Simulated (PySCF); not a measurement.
## Worked example: entropy of an ideal gas

Al(H)(F)2(OH2) (AlF2H3O), SMILES O.[F][AlH][F] (of its parts, which are bonded in the computed structure), neutral, multiplicity 1.

Geometry: B3LYP-D3(BJ)/def2-SVP.

B3LYP-D3(BJ)/def2-SVP run with PySCF 2.14.0 gives the harmonic wavenumbers 117, 205, 258, 273, 434, 572, 610, 621, 701, 761, 904, 1602, 2010, 3724, 3811 cm⁻¹ and the rotational temperatures 0.3000, 0.2571, 0.1706 K. The molar mass is 84.00 g/mol, the symmetry number 1, the spin multiplicity 1.

Task: Work out the entropy at 298.15 K and 1 atm in the rigid-rotor, harmonic-oscillator model.

Result: 
Translation (Sackur–Tetrode at 1 atm): S = R[1.5 ln M + 2.5 ln T − 1.16487] = 164.0 J/(mol K).
Rotation: q = (√π/σ) T^1.5/√(θA θB θC) = 79500, S = R[ln q + 3/2] = 106.3 J/(mol K).
Vibration: with u = 1.4388 ν/T, each mode gives R[u/(e^u − 1) − ln(1 − e^−u)]:
```csv
ν (cm⁻¹),modes,u,S (J/(mol K))
117,1,0.56,13.18
205,1,0.99,8.74
258,1,1.25,7.01
273,1,1.32,6.60
434,1,2.09,3.54
572,1,2.76,2.09
610,1,2.94,1.81
621,1,3.00,1.74
701,1,3.38,1.28
761,1,3.67,1.01
904,1,4.36,0.58
1602,1,7.73,0.03
2010,1,9.70,0.01
```
The stiffer modes add less than 0.005 each. Sum 47.6 J/(mol K).
Spin: R ln 1 = 0.0 J/(mol K).
Total 317.9 J/(mol K); the program's own thermochemistry gives 317.9. Translation makes up 52 % and vibration 15 %. Anharmonicity, hindered rotation and orbital degeneracy are left out.
